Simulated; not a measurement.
Here is a job for the program.
Input:
```yaml
crystal:
  periodic: [false, false, false]
  atoms:
    - {symbol: S, position_ang: [-0.00000000, -0.00000000, -1.55963386]}
    - {symbol: C, position_ang: [0.00000000, 0.00000000, 0.00000000]}
    - {symbol: S, position_ang: [0.00000000, 0.00000000, 1.55963386]}
basis:
  gaussian:
    orbitals: 3-21G.json
hamiltonian:
  xc: {name: BHLYP}
total_charge: 1
magnetization: {spin_polarized: true, initial_magnetization: 1}
```
The basis file holds 3-21G in the JSON format of the Basis Set Exchange.

Task: Predict the <S^2> from BHLYP/3-21G run with an electronic-structure code.

Result: 0.830

Task: Predict the total energy from BHLYP/3-21G.

Result: -829.908559 Ha

Task: Estimate the number of basis functions that BHLYP/3-21G returns for this input.

Result: 35
